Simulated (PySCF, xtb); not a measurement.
Te(I)(iPr) (C₃H₇ITe), SMILES CC(C)[Te]I. One conformer was computed; it need not be the lowest.

Harmonic wavenumbers (cm⁻¹) from GFN2-xTB in xtb at its own minimum, in rising order: 41, 81, 217, 229, 242, 266, 271, 399, 526, 937, 947, 987, 1041, 1145, 1164, 1227, 1310, 1419, 1430, 1488, 1499, 1503, 1511, 2950, 2997, 3003, 3005, 3011, 3017, 3021.

Question: What does B3LYP-D3(BJ)/def2-SVP in PySCF 2.14.0 give at its own minimum? (Estimate from the structure and the level; the computed values follow.)

Answer: 43, 81, 191, 229, 246, 261, 280, 394, 490, 887, 933, 961, 1015, 1128, 1164, 1210, 1340, 1391, 1403, 1457, 1460, 1471, 1479, 3014, 3018, 3085, 3092, 3101, 3115, 3130. Paired by order, the mean absolute difference is 34 cm⁻¹ and the zero-point energies are 58.4 and 58.7 kcal/mol.
